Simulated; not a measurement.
The numbers below are computed, except where a source is named.
Fractional charge and spin in the 7s shell of radium: the spin-up occupation runs from 0 to 1 and the spin-down occupation from 0 to 1; the fullest corner is Ra, [Rn] 7s(up 1, down 1). Level of theory: scalar-relativistic Kohn-Sham, r2SCAN, spin-polarised, spherical densities, finite nucleus; meta-GGA in the generalised Kohn-Sham scheme; Fermi nuclear charge, rms radius of each element as measured or else 0.836 A^(1/3) + 0.57 fm (a radial shooting solver on a logarithmic mesh with Libxc functionals). Energy (eV) above the fullest corner. The planes named below are the two flat planes that join the four corners, with an edge along up + down = one added electron.

| down \ up | 0 | 0.5 | 1 |
|---|---|---|---|
| 0 | 14.975 | 9.546 | 5.001 |
| 0.5 | 9.546 | 5.407 | 2.103 |
| 1 | 5.001 | 2.103 | 0.000 |

Corners above the fullest one (they belong to Ra+ and the next ion): (up 1, down 0) 5.001 eV, (up 0, down 1) 5.001 eV, (up 0, down 0) 14.975 eV. With half an added electron in each spin the energy lies 0.406 eV from the planes (fractional-spin error, the static-correlation error of a stretched bond), and with half an added electron in spin up alone -0.442 eV (fractional-charge error). For a frontier s shell over closed shells the exact functional lies on the planes.

Run times: 6 timed runs behind this took 0.27 to 0.53 s of wall time each (median 0.29 s), on one thread (processor not recorded).
